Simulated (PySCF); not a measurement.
A side-by-side comparison of computed properties.

First species: C4H8O2Si2.
Geometry (GFN2-xTB, Å), atoms numbered from 1 in this order:
```
atom  x, y, z in Å
C1    -3.0779    1.6265    1.4676
C2    -2.3045    1.0096    0.7848
Si3   -1.0606    0.0454   -0.2232
O4    -1.8710   -1.2189   -0.8878
O5    -0.5829    0.9340   -1.4990
Si6    0.7921   -0.5362    1.0032
C7     2.4270   -0.6094    0.0678
C8     2.6230   -0.1570   -1.1613
H9    -3.7595    2.1725    2.0554
H10   -2.2898   -1.8767   -0.3437
H11   -1.1763    1.0761   -2.2330
H12    0.9847    0.3818    2.1394
H13    0.6112   -1.8741    1.6096
H14    3.2681   -1.0481    0.5948
H15    3.5828   -0.2096   -1.6555
H16    1.8262    0.2930   -1.7306
```

Second species: C₃H₉N₃Si₂.
Structure used (GFN2-xTB), in Å, numbered top down from 1:
```
atom  x, y, z in Å
N1     3.7886    1.3725   -1.7414
C2     2.6634    1.2916   -1.5208
C3     1.3003    1.1590   -1.2203
C4     0.7656    1.9519   -0.0223
Si5    0.7773    0.0916    0.2947
Si6   -1.1358   -1.1468    0.0888
N7    -2.4444   -0.1983    0.6815
N8    -0.8137   -2.5179    1.0930
H9     0.6737    1.1489   -2.1047
H10   -0.1623    2.4754   -0.2081
H11    1.4943    2.5917    0.4569
H12    1.9748   -0.2834    1.0519
H13   -1.5694   -1.4822   -1.2780
H14   -2.3508    0.2878    1.5579
H15   -3.3890   -0.5312    0.5783
H16   -1.5807   -3.1144    1.3607
H17    0.0010   -3.0841    0.9219
```

Levels: PBE0/def2-SVPD for dipole moment, HOMO energy, LUMO energy, HOMO–LUMO gap, static isotropic polarisability and electronic spatial extent ⟨r²⟩ about the centre of nuclear charge; TDDFT PBE0/def2-SVPD for lowest singlet excitation; TDA PBE0/def2-SVPD for lowest triplet excitation (Tamm–Dancoff); GFN2-xTB for rotational constant A and rotational constant C. Geometries: GFN2-xTB. All species are isolated and taken at one optimised geometry, non-relativistic unless stated; the electronic structure was computed with PySCF and density fitting.

The conformers computed, where there is a choice (atom-mapped SMILES and torsion angles):
- `[CH:1]#[C:2][Si:3]([OH:4])([OH:5])[SiH2:6][CH:7]=[CH2:8]`: C2–Si3–Si6–C7 -147°, Si3–Si6–C7–C8 11°, H–O4–Si3–C2 -61°, H–O5–Si3–C2 -73°
- `[N:1]#[C:2][C@@H:3]1[CH2:4][Si@H:5]1[SiH:6]([NH2:7])[NH2:8]`: C4–Si5–Si6–N7 -38°, H–N7–Si6–Si5 -47°, H–N7–Si6–Si5 173°, H–N8–Si6–Si5 165°, H–N8–Si6–Si5 -56°

Problem. Which has the higher HOMO energy?

Solution. The second: -7.18 eV against -7.83 eV, a difference of 0.65 eV.

Problem. Which has the higher LUMO energy?

Solution. The first: -0.72 eV against -1.10 eV, a difference of 0.38 eV.

Problem. Which has the higher S1 energy?

Solution. The first: 5.87 eV against 5.33 eV, a difference of 0.54 eV.

Problem. Which has the higher ⟨r²⟩?

Solution. The second: 1842 bohr² against 1599 bohr², a difference of 243 bohr².

Problem. Which has the higher dipole moment?

Solution. The second: 6.92 D against 1.12 D, a difference of 5.80 D.

Problem. Which has the higher rotational constant C?

Solution. The first: 0.774 GHz against 0.609 GHz, a difference of 0.165 GHz.

Problem. Which of the two has the higher T1 energy, and by how much?

Solution. The first: 4.31 eV against 4.11 eV, a difference of 0.20 eV.

Problem. Which of the two has the higher static isotropic polarisability, and by how much?

Solution. The second: 111.8 au against 106.1 au, a difference of 5.7 au.

On the first: No computed singlet falls in the visible range (750 to 380 nm, 1.65 to 3.26 eV); S1 lies 2.61 eV above its blue end. The polarisability is 15.72 Å³ as a volume (1 au = 0.148185 Å³), or 1.40 au for each of the 76 electrons.

On the second: A dipole of 6.92 D is allowed in C1, and pure rotational transitions are dipole-allowed. The polarisability is 16.57 Å³ as a volume (1 au = 0.148185 Å³), or 1.47 au for each of the 76 electrons.

Of two timed runs behind this (TDDFT PBE0/def2-SVPD; inputs of 16 to 17 atoms), the shorter took 81 s of wall time and the longer 98 s, on one thread of Arm Neoverse N1 or Intel Xeon at 2.7 GHz. The hosts were shared, so the times are rough.
